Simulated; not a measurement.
The numbers below are computed, except where a source is named.
The promethium ion Pm+, 60 electrons, occupied as [Xe] 4f5 6s1 (the NIST ground configuration). Level of theory: non-relativistic Kohn-Sham, r2SCAN, spin-polarised, spherical densities, point nucleus; open shells are filled with parallel spins first (spin-orbit coupling, left out, can overturn this in heavy ions); meta-GGA in the generalised Kohn-Sham scheme; relativity is left out, which matters for an element this heavy (a radial shooting solver on a logarithmic mesh with Libxc functionals).

Normalised radial functions P(r) = r R(r), r in bohr:

r          4f up
0.002827  0.0000
0.003831  0.0000
0.005192  0.0000
0.007094  0.0000
0.009614  0.0000
0.01313   0.0001
0.0178    0.0002
0.02432   0.0005
0.03296   0.0016
0.04466   0.0047
0.06102   0.0131
0.0827    0.0335
0.113     0.0811
0.1531    0.1745
0.2075    0.3348
0.2835    0.5680
0.3842    0.8163
0.5249    0.9980
0.7114    1.0102
0.9641    0.8608
1.317     0.6231
1.785     0.3910
2.439     0.2042
3.305     0.0894
4.515     0.0322
6.119     0.0083
8.293     0.0013
11.33     0.0001

4f up: eigenvalue -12.397 eV, 0 radial nodes, <r> = 0.962 bohr, 90 % of the charge inside 1.66 bohr.

The calculation behind this took 0.2 s on one thread (processor not recorded).
